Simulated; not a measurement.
Values are calculated unless marked as measured or tabulated.
Removal energies from the tennessine ion Ts9+, [Rn] 5f14 6d8, by Delta-SCF beside the eigenvalue of the level emptied. Level of theory: non-relativistic Kohn-Sham, PBE, spin-polarised, spherical densities, point nucleus (a radial shooting solver on a logarithmic mesh with Libxc functionals). Open shells are filled with parallel spins first.

removed from              final configuration  Delta-SCF (eV)  -eigenvalue (eV)
6d                              [Rn] 5f14 6d7          153.35            144.76
6p                          [Hg] 5f14 6p5 6d8          209.10            199.59
6s            [Xe] 4f14 5d10 5f14 6s1 6p6 6d8          241.86            231.96
5f                              [Rn] 5f13 6d8          302.10            287.61

Timing: 5 timed runs behind this took 0.2 to 0.22 s of wall time each (median 0.21 s), on one thread (processor not recorded).
